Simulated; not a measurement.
Computed with an electronic-structure code on PBE0-D4/def2-TZVP structures; ΔE is electronic, products minus reactants. CCSD(T)/CBS is the MP2 limit (def2-TZVPP, def2-QZVPP) plus CCSD(T) − MP2 in def2-TZVPP, frozen cores. DFT in def2-TZVPP. B3LYP here is the variant with VWN-RPA as its local correlation; programs differ in this. HSE06 is defined as in plane-wave codes. For Ge outer-core shells are correlated without core-valence functions, which leaves a few kJ/mol of doubt a bond. Scalar relativity is left out up to krypton. One conformer a species, not always the lowest.

`[SiH3][CH2][ZnH]` + `[SiH3][SiH2][GeH3]` → `[SiH3][SiH2][GeH2][SiH3]` + `[CH3][ZnH]`  (formal exchange of groups at the Si–C bond)

| level | ΔE (kcal/mol) | difference from CCSD(T)/CBS |
| --- | --- | --- |
| LDA (SPW92) | -4.4 | -1.0 |
| PBE-D4 | -5.5 | -2.1 |
| revPBE-D4 | -5.0 | -1.6 |
| BLYP-D4 | -4.7 | -1.3 |
| r2SCAN-D4 | -3.9 | -0.5 |
| B97M-V | -2.5 | 0.9 |
| PBE0-D4 | -4.8 | -1.4 |
| r2SCANh-D4 | -3.8 | -0.4 |
| r2SCAN0-D4 | -3.6 | -0.2 |
| HSE06-D4 | -4.8 | -1.4 |
| BHLYP-D4 | -3.4 | 0.0 |
| CAM-B3LYP-D4 | -3.1 | 0.3 |
| ωB97X-V | -3.2 | 0.2 |
| ωB97M-V | -2.9 | 0.5 |
| B2PLYP | -3.0 | 0.4 |
| PBE-QIDH | -3.2 | 0.2 |
| PBE | -5.0 | -1.6 |
| revPBE | -5.0 | -1.6 |
| BLYP | -4.0 | -0.6 |
| r2SCAN | -3.6 | -0.2 |
| PBE0 | -4.2 | -0.8 |
| B3LYP | -3.4 | 0.0 |
| r2SCANh | -3.5 | -0.1 |
| r2SCAN0 | -3.3 | 0.1 |
| BHLYP | -2.4 | 1.0 |
| CAM-B3LYP | -2.5 | 0.9 |
| LC-ωPBE | -2.8 | 0.6 |
| RPA@PBE/def2-TZVPP | -2.7 | 0.7 |
| HF/def2-SVP | -0.1 | 3.3 |
| MP2/def2-SVP | -1.4 | 2.0 |
| CCSD/def2-SVP | -1.7 | 1.7 |
| CCSD(T)/def2-SVP | -1.8 | 1.6 |
| HF/def2-TZVPP | -0.7 | 2.7 |
| SCS-MP2/def2-TZVPP | -2.1 | 1.3 |
| CCSD(T)/def2-TZVPP | -3.1 | 0.3 |
| HF/def2-QZVPP | -0.4 | 3.0 |
| MP2/def2-QZVPP | -2.7 | 0.7 |
| HF/CBS(def2) | -0.4 | 3.0 |
| MP2/CBS(def2) | -3.0 | 0.4 |
| CCSD/CBS(def2) | -3.2 | 0.2 |
| CCSD(T)/CBS | -3.4 | 0 |

What do rigid-rotor, harmonic-oscillator terms from PBE0-D4/def2-TZVP frequencies (298.15 K, 1 bar) make of the CCSD(T)/CBS value? (Best estimate.)

Computed: ΔZPE = +1.0 kcal/mol, ΔH = -2.0 kcal/mol, ΔS = -2 J/(mol·K), ΔG = -1.8 kcal/mol. Modes under 50 cm⁻¹ make the entropy rough.

Largest T1 diagnostic among the species: 0.014.

Leaving LDA and LC-ωPBE aside and taking each functional with its dispersion term where it has one, the values spread over 3.0 kcal/mol, from PBE-D4 to B97M-V. From BLYP to BHLYP (50 % exact exchange), in def2-TZVPP and without D4, ΔE moves by +1.7 kcal/mol.

CCSD(T)/CBS has its own doubt, a few kJ/mol and more with outer-core shells, so smaller differences from it don't rank the levels.

Wall-clock times of runs on species here (6 to 14 atoms): revPBE-D4/def2-TZVPP single point (4 runs), 0.75 to 3.4 s each; PBE0-D4/def2-TZVPP single point (4 runs), 1 to 6 s each; r2SCAN-D4/def2-TZVPP single point (4 runs), 1.9 to 8 s each; wB97X-V/def2-TZVPP single point (4 runs), 2.5 to 15 s each; wB97M-V/def2-TZVPP single point (4 runs), 3.4 to 22 s each; CCSD(T)/def2-TZVPP single point (2 runs), 99 s to 16 min each. They ran on 4 threads of Arm Neoverse V2 or Intel Xeon Platinum 8488C. The hosts were shared with other jobs. The program was a development build.
